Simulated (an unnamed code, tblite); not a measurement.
Series BH2X: gap (eV) at several levels, gas phase, relaxed structures; the unnamed code, xTB through tblite. The structures are stationary points that may keep the symmetry of their start.

```tsv
species	state	geometry	GFN1-xTB	GFN2-xTB	B3LYP-D4/6-31G	PBE0-D4/def2-SVP	PBE0-D4/def2-TZVP
BH2(OMe) (CH5BO)	singlet	PBE0-D4/def2-TZVP	6.00	5.77	8.02	8.40	8.26
BH2(vinyl) (C2H5B)	singlet	r2SCAN-D4/def2-TZVP	3.72	3.50	6.07	6.44	6.39
BH2(CH2SiH3) (CH7BSi)	singlet	PBE0-D4/def2-TZVP	4.80	4.47	7.56	7.76	7.68
BH2Et (C2H7B)	singlet	PBE-D4/def2-TZVP	4.74	4.29	7.37	7.65	7.55
BH2(OEt) (C2H7BO)	singlet	r2SCAN-D4/def2-SVP	5.94	5.72	7.94	8.31	8.17
BH2(NMe2) (C2H8BN)	singlet	PBE-D4/def2-SVP	5.51	5.42	7.52	7.76	7.52
BH2(iPr) (C3H9B)	singlet	r2SCAN-D4/def2-SVP	4.79	4.29	7.01	7.26	7.17
BH2(nPr) (C3H9B)	singlet	PBE-D4/def2-SVP	4.63	4.22	7.20	7.50	7.41
```

**Question.** Estimate the column for PBE-D4/def2-TZVP.

**Answer.** BH2(OMe) (CH5BO) 5.77; BH2(vinyl) (C2H5B) 4.36; BH2(CH2SiH3) (CH7BSi) 5.33; BH2Et (C2H7B) 5.16; BH2(OEt) (C2H7BO) 5.70; BH2(NMe2) (C2H8BN) 5.38; BH2(iPr) (C3H9B) 4.83; BH2(nPr) (C3H9B) 5.03.

Over the 8 species that have every level, the mean is 5.02 at GFN1-xTB, 4.71 at GFN2-xTB, 5.19 at PBE-D4/def2-TZVP, 7.34 at B3LYP-D4/6-31G, 7.64 at PBE0-D4/def2-SVP, 7.52 at PBE0-D4/def2-TZVP. Orbital gaps grow with the share of exact exchange and aren't one observable across functionals.
